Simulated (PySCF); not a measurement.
## One molecule, a ladder of functionals, a line

Molecule: `[GeH3][c]1cc[se]n1`, C₃H₅GeNSe.

Molfile (atoms numbered from 1):
```
C3H5GeNSe
     RDKit          3D

 11 11  0  0  0  0  0  0  0  0999 V2000
   -1.9596   -0.2612    0.1952 Ge  0  0  0  0  0  4  0  0  0  0  0  0
   -0.0433   -0.2770   -0.2120 C   0  0  0  0  0  0  0  0  0  0  0  0
    0.9168    0.6389    0.3400 C   0  0  0  0  0  0  0  0  0  0  0  0
    2.1846    0.4144   -0.1169 C   0  0  0  0  0  0  0  0  0  0  0  0
    2.1710   -1.0073   -1.2913 Se  0  0  0  0  0  2  0  0  0  0  0  0
    0.3802   -1.1857   -1.0557 N   0  0  0  0  0  0  0  0  0  0  0  0
   -2.1543   -0.2805    1.7235 H   0  0  0  0  0  0  0  0  0  0  0  0
   -2.6139   -1.4891   -0.4457 H   0  0  0  0  0  0  0  0  0  0  0  0
   -2.5888    1.0320   -0.3572 H   0  0  0  0  0  0  0  0  0  0  0  0
    0.6617    1.4276    1.0504 H   0  0  0  0  0  0  0  0  0  0  0  0
    3.0873    0.9666    0.1469 H   0  0  0  0  0  0  0  0  0  0  0  0
  1  2  1  0
  2  3  1  0
  3  4  2  0
  4  5  1  0
  5  6  1  0
  6  2  2  0
  1  7  1  0
  1  8  1  0
  1  9  1  0
  3 10  1  0
  4 11  1  0
M  END
```

GIAO shieldings (ppm, equivalent atoms averaged) in PySCF 2.14.0 with density-fitted response routines on the PBE0-D3(BJ)/def2-SVP geometry, basis pcSseg-1, gas phase, non-relativistic:

```csv
functional,exact exchange (%),σ(Ge1),σ(Se5)
BLYP,0,1500.1,509.7
BP86,0,1513.2,549.6
PBE,0,1519.6,563.0
B3LYP,20,1542.6,544.7
PBE0,25,1571.3,610.6
mPW1PW91,25,1563.2,596.6
HF,100,1706.2,805.8
```

(1) Fit each shielding as a line in the percentage of exact exchange.

(2) What does the line predict for BHandHLYP (50 %), and what does the run give?

## Answers

(1) σ(Ge1) = 1511.9 + 1.96 x (rms 7.5 ppm); σ(Se5) = 532.1 + 2.68 x (rms 22.7 ppm). The functionals also differ in their semilocal parts, which the line can't hold; Hartree–Fock has no correlation at all.

(2) σ(Ge1): 1609.9 predicted, 1605.9 computed; σ(Se5): 666.1 predicted, 618.9 computed ppm.

Timing: 8 timed runs behind this (inputs of 11 atoms) took 17 to 54 s of wall time each (median 38 s), on one thread of Intel Xeon Platinum 8259CL. Of these: HF/pcSseg-1 NMR shielding, 17 s; BHandHLYP/pcSseg-1 NMR shielding, 28 s; PBE0/pcSseg-1 NMR shielding, 36 s; B3LYP/pcSseg-1 NMR shielding, 40 s; BP86/pcSseg-1 NMR shielding, 48 s; BLYP/pcSseg-1 NMR shielding, 54 s. Each time covers all that its run computed. The hosts were shared with other jobs, which can slow a run.
